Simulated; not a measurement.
Reactions of Cl₂F₂Si (`F[Si](F)(Cl)Cl`).

Gas-phase electronic energies from the program, PBE0-D4/def2-TZVP geometries. CCSD(T)/CBS adds triple-zeta CCSD(T) − MP2 to the extrapolated MP2 energy (def2 sets, frozen cores). This one scheme is used for every species. Double bonds are as drawn, so ΔE can hold a change between cis and trans. For Ge outer-core shells are correlated without core-valence functions, which leaves a few kJ/mol of doubt a bond. Scalar relativity is left out up to krypton. Each species was taken in one conformer, which may not be the lowest.

Order these by ΔE at CCSD(T)/CBS, lowest first. (An estimate is asked.)
A. `F[Si](F)(Cl)Cl` + `C[S][Ge][OH]` → `CS[Si](F)(Cl)Cl` + `[OH][Ge][F]`
B. `F[Si](F)(Cl)Cl` + `C#C/C=C\[SiH3]` → `C#C[Si](F)(Cl)Cl` + `F/C=C/[SiH3]`
C. `F[Si](F)(Cl)Cl` + `OBBS` → `OB[Si](F)(F)Cl` + `SBCl`
D. `F[Si](F)(Cl)Cl` + `O=C=[N][Ge]([F])([Cl])[Cl]` → `O=C=N[Si](F)(Cl)Cl` + `[F][Ge]([F])([Cl])[Cl]`

C (+11.1 kJ/mol), D (+36.2 kJ/mol), A (+52.5 kJ/mol), B (+166.5 kJ/mol).

Largest T1 diagnostic: 0.016, for `OBBS`.

Wall times of runs on species here: PBE0-D4/def2-TZVP vibrational analysis (10 runs), 16 s to 2.9 min each. They ran on 2 to 4 threads of various AMD EPYC and Arm Neoverse processors (where recorded), plus one NVIDIA H100 GPU for one of the runs. Some shared hosts and GPUs; development build.
